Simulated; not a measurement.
Results of a calculation; reference values are marked as such.
Species: Lr III. Configuration: [Rn] 5f14 7p1 (not the ground configuration). Code: a radial shooting solver on a logarithmic mesh with Libxc functionals. Model: scalar-relativistic Kohn-Sham, BLYP, spin-polarised, spherical densities, finite nucleus; open shells are filled with parallel spins first (spin-orbit coupling, left out, can overturn this in heavy ions); Fermi nuclear charge, rms radius 5.95 fm (estimated from 0.836 A^(1/3) + 0.57 fm).

Unscreened Slater integrals over Kohn-Sham orbitals (eV). They are taken over the spin-up orbitals.

integral,value
"F0(7p,7p)",6.2909
"F2(7p,7p)",3.5046
"F0(7p,5f)",8.1133
"F2(7p,5f)",1.3115
"G2(7p,5f)",0.35309
"G4(7p,5f)",0.31395
"F0(7p,6p)",7.8467
"F2(7p,6p)",1.9725
"G0(7p,6p)",0.36342
"G2(7p,6p)",0.50521
"F0(7p,6s)",8.0208
"G1(7p,6s)",0.67542
"F0(5f,5f)",25.180
"F2(5f,5f)",12.461
"F4(5f,5f)",8.1428
"F6(5f,5f)",5.9845
"F0(5f,6p)",18.911
"F2(5f,6p)",7.9681
"G2(5f,6p)",4.8473
"G4(5f,6p)",3.6161
"F0(5f,6s)",22.389
"G3(5f,6s)",6.6586
"F0(6p,6p)",16.413
"F2(6p,6p)",8.9651
"F0(6p,6s)",18.145
"G1(6p,6s)",10.875
"F0(6s,6s)",20.877

Derived for the open shells (J is the average intra-shell exchange parameter used in DFT+U). 7p: J = F2/5 = 0.7009 eV.

Time and hardware: the run behind this took 0.53 s (wall time) on one thread (processor not recorded).
